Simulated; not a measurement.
**Abstraction of H: SnH2(CH3)(CN) + NaO → SnH(CH3)(CN) + NaOH**

Gas-phase species: SnH2(CH3)(CN), singlet; NaO, doublet; SnH(CH3)(CN), doublet; NaOH `[OH][Na]`, singlet. A radical takes H: the energy is the difference in strength between the Sn–H bond broken and the O–H bond made.

Shapes, held fixed at every level: PBE0-D4/def2-TZVP. Programs: an electronic-structure code. The zero-point and thermal change to 298 K, harmonic and unscaled (PBE0-D4/def2-TZVP), is +7.9 kJ/mol.

Task: Estimate ΔH(298 K) of this reaction.

Result: The highest level, CCSD(T)/def2-TZVPP, gives ΔH(298 K) = -164.6 kJ/mol; the levels span -181.2 to -144.2. The column of differences is taken from that level and isn't an error. No measured value is set beside it here. Open shells run unrestricted. For atoms past krypton def2 sets carry core potentials with scalar relativity. Outer-core shells of Na, Sn are correlated, in sets that cover them unevenly. Sets without diffuse functions underbind ionic bonds of s-block metals.

```json
{"level": "MP2/def2-SVP", "kind": "perturbation theory", "ΔH(298 K) (kJ/mol)": "-181.2", "less CCSD(T)/def2-TZVPP": "-16.6"}
{"level": "BHLYP-D4/def2-TZVPP", "kind": "global hybrid", "ΔH(298 K) (kJ/mol)": "-144.2", "less CCSD(T)/def2-TZVPP": "+20.4"}
{"level": "PBE0-D4/def2-TZVPP", "kind": "global hybrid", "ΔH(298 K) (kJ/mol)": "-165.8", "less CCSD(T)/def2-TZVPP": "-1.2"}
{"level": "wB97X-V/def2-TZVPP", "kind": "range-separated hybrid", "ΔH(298 K) (kJ/mol)": "-153.7", "less CCSD(T)/def2-TZVPP": "+10.9"}
{"level": "B2PLYP/def2-TZVPP", "kind": "double hybrid", "ΔH(298 K) (kJ/mol)": "-169.9", "less CCSD(T)/def2-TZVPP": "-5.3"}
{"level": "CCSD/def2-TZVPP", "kind": "coupled cluster or CI", "ΔH(298 K) (kJ/mol)": "-159.1", "less CCSD(T)/def2-TZVPP": "+5.5"}
{"level": "CCSD(T)/def2-TZVPP", "kind": "coupled cluster or CI", "ΔH(298 K) (kJ/mol)": "-164.6", "less CCSD(T)/def2-TZVPP": "0.0"}
```

Run times: 28 timed runs behind this (inputs of 2 to 9 atoms) needed 0.31 s to 2.3 min of wall time each (median 4 s), on 2 to 4 threads of AMD EPYC 7R13 or Intel Xeon at 2.8 GHz (where recorded). For example: PBE0-D4/def2-TZVPP single point (4 runs), 0.55 to 3.1 s each; CCSD(T)/def2-SVP single point (4 runs), 0.31 to 7.5 s each; wB97X-V/def2-TZVPP single point (4 runs), 1.7 to 8.5 s each; CCSD(T)/def2-TZVPP single point (4 runs), 1.1 s to 2.3 min each. This isn't a like-for-like benchmark. Some hosts were shared, so the times are rough. The program was a development build.
